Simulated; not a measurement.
Polarisability of the magnesium ion Mg2+, [Ne], at imaginary frequency. All-electron calculation, non-relativistic Kohn-Sham, LDA (Slater exchange, VWN5 correlation), spin-polarised, spherical densities, point nucleus. Program: a radial shooting solver on a logarithmic mesh with Libxc functionals. Response by self-consistent Sternheimer equations with the Hartree and adiabatic LDA kernel.

w (hartree),alpha1(iw) (bohr^3),alpha2(iw) (bohr^5)
0.00266,0.5135,0.6080
0.0143,0.5135,0.6080
0.0360,0.5134,0.6079
0.0697,0.5132,0.6076
0.118,0.5126,0.6070
0.186,0.5112,0.6055
0.280,0.5083,0.6023
0.413,0.5024,0.5958
0.605,0.4905,0.5827
0.892,0.4668,0.5566
1.35,0.4212,0.5058
2.12,0.3411,0.4149
3.59,0.2247,0.2778
6.94,0.1019,0.1263
17.5,0.02318,0.02751

Static values: alpha1 = 0.5135 bohr^3 (0.07610 angstrom^3; uncoupled 0.5821), alpha2 = 0.6080 bohr^5, alpha3 = 1.286 bohr^7. C6 = 0.6241, C8 = 3.767, triple-dipole C9 = 0.2308 atomic units. One-pole (London) frequency 4 C6 / (3 alpha1^2) = 3.156 hartree, against 2.457 for minus the highest occupied eigenvalue. The dipole shielding factor is 0.833, as the force sum rule N/Z = 0.833 demands.

The run behind this took 0.25 s on one thread (processor not recorded).
